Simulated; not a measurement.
Reaction (ligand exchange at the Si–C bond): `N=[C]([AlH2])[SiH3]` + `CO[SiH](O)O` → `CO[SiH](O)O[SiH3]` + `N=[CH][AlH2]`

Computed with an electronic-structure code on PBE0-D4/def2-TZVP structures; ΔE is electronic, products minus reactants. CBS: MP2 limit from def2 TZ/QZ plus the TZ coupled-cluster correction, frozen cores. DFT in def2-TZVPP. B3LYP here is the variant with VWN-RPA as its local correlation; programs differ in this. Each species was taken in one conformer, which may not be the lowest.

CCSD(T)/CBS gives -1.17 eV.

Problem. Another level gave -1.19 eV. Which?
A. B3LYP/def2-TZVPP
B. CCSD/def2-TZVPP
C. PBE-D4/def2-TZVPP
D. r2SCAN/def2-TZVPP

Solution. A. B3LYP -1.19, r2SCAN -1.12, CCSD/def2-TZVPP -1.23, PBE-D4 -0.96 eV.

Largest T1 diagnostic among the species: 0.013.

In def2-TZVPP, CCSD(T) changes the Hartree–Fock value by +0.29 eV (the triples alone add +0.06 eV) and MP2 changes it by +0.28 eV. From PBE to PBE0 (25 % exact exchange), in def2-TZVPP and without D4, ΔE moves by −0.10 eV.

CCSD(T)/CBS has its own doubt, a few kJ/mol and more with outer-core shells, so smaller differences from it don't rank the levels.

Wall times of runs on species here: PBE0-D4/def2-TZVP vibrational analysis (3 runs), 42 s to 2.6 min each. They ran on 2 to 4 threads of Arm Neoverse V2 (where recorded). Some shared hosts; development build.
